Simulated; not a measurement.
Values are calculated unless marked as measured or tabulated.
All-electron atom: Bk IV in [Rn] 5f6 7p2 (not the ground configuration). Code: a radial shooting solver on a logarithmic mesh with Libxc functionals. Model: scalar-relativistic Kohn-Sham, r2SCAN, spin-polarised, spherical densities, finite nucleus; open shells are filled with parallel spins first (spin-orbit coupling, left out, can overturn this in heavy ions); meta-GGA in the generalised Kohn-Sham scheme; Fermi nuclear charge, rms radius 5.82 fm (estimated from 0.836 A^(1/3) + 0.57 fm).

Unscreened Slater integrals over Kohn-Sham orbitals (cm^-1). They are taken over the spin-up orbitals.

| integral | value |
|---|---|
| F0(7p,7p) | 56924 |
| F2(7p,7p) | 32223 |
| F0(7p,5f) | 72237 |
| F2(7p,5f) | 14398 |
| G2(7p,5f) | 3615.9 |
| G4(7p,5f) | 3332.1 |
| F0(7p,6p) | 69679 |
| F2(7p,6p) | 20279 |
| G0(7p,6p) | 3532.3 |
| G2(7p,6p) | 5028.6 |
| F0(7p,6s) | 71124 |
| G1(7p,6s) | 6360.4 |
| F0(5f,5f) | 185720 |
| F2(5f,5f) | 93993 |
| F4(5f,5f) | 61939 |
| F6(5f,5f) | 45678 |
| F0(5f,6p) | 146270 |
| F2(5f,6p) | 64805 |
| G2(5f,6p) | 39443 |
| G4(5f,6p) | 30004 |
| F0(5f,6s) | 165790 |
| G3(5f,6s) | 50330 |
| F0(6p,6p) | 128850 |
| F2(6p,6p) | 70852 |
| F0(6p,6s) | 139360 |
| G1(6p,6s) | 87404 |
| F0(6s,6s) | 154460 |

Derived for the open shells (J is the average intra-shell exchange parameter used in DFT+U). 5f: F4/F2 = 0.659, F6/F2 = 0.486, J = (286 F2 + 195 F4 + 250 F6)/6435 = 7829 cm^-1. 7p: J = F2/5 = 6445 cm^-1.

The run behind this took 0.37 s of wall time on one thread (processor not recorded).
